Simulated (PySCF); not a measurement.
**CH9PSi2Sn**

CH9PSi2Sn is a stannylene (divalent Sn1, bonded to 1 C + 1 P), neutral, singlet. The structure, one conformer, was relaxed in the gas phase by PBE0-D3(BJ)/def2-SVP. No frequency run checks that it is a minimum.

SMILES: [SiH3][CH2][Sn][PH][SiH3]

Coordinates in Å:
```
Sn1    -1.882   -0.645    1.098
C2     -0.587   -1.482   -0.496
Si3     1.143   -1.908    0.084
P4     -1.972    1.657    0.004
Si5     0.204    2.214   -0.073
H6     -1.070   -2.427   -0.806
H7     -0.546   -0.813   -1.371
H8      1.955   -2.586   -0.976
H9      1.071   -2.826    1.267
H10     1.883   -0.681    0.518
H11    -2.325    2.430    1.152
H12     0.319    3.675   -0.368
H13     0.981    1.936    1.175
H14     0.820    1.444   -1.194
```

Shieldings: GIAO PBE0/pcSseg-1, def2-SVP on Sn; none for Sn. Shifts are against computed references at the same level: C TMS (σ 184.4 ppm), H TMS (σ 31.27 ppm), Si TMS (σ 352.0 ppm). Core levels by delta-SCF with SCAN, pcX-2 on the ionised atom and pcseg-1 elsewhere (x2c-SVPall past Kr), spin-free X2C (2p3/2 is the spin-free 2p value less a third of a first-order spin-orbit splitting); from the vacuum level, for chosen atoms.

**Question.** Give the NMR and core-level values of the distinct atoms.

**Answer.** 
```
      atoms          bonded to  σ (ppm)  δ (ppm)  core level (eV)
         C2  1 Si + 1 Sn + 2 H    152.0     32.4        1s 289.32
        Si3          1 C + 3 H    435.6    -83.6     2p3/2 106.43
         P4  1 Si + 1 Sn + 1 H    420.9        -     2p3/2 135.27
        Si5          1 P + 3 H    441.1    -89.1                -
         H6                1 C    29.88     1.38                -
         H7                1 C    28.42     2.84                -
  H8 H9 H10               1 Si    27.13     4.14                -
        H11                1 P    27.37     3.90                -
H12 H13 H14               1 Si    27.04     4.23                -
```

Values are those of this one static structure, with the three H of a rotating XH3 group averaged; atoms that internal rotation interchanges would show their mean in an NMR spectrum.

Shieldings and excitations lack spin-orbit coupling, which matters at and next to atoms heavier than Zn. Atoms past Kr carry effective core potentials, except in core-level runs.

Of two timed runs behind this (inputs of 14 atoms), the shorter took 76 s of wall time and the longer 1.7 min, on one thread of Intel Xeon at 2.5 GHz. Of these: PBE0/pcSseg-1 Sn:def2-SVP NMR shielding, 76 s. The hosts were shared with other jobs, which can slow a run.
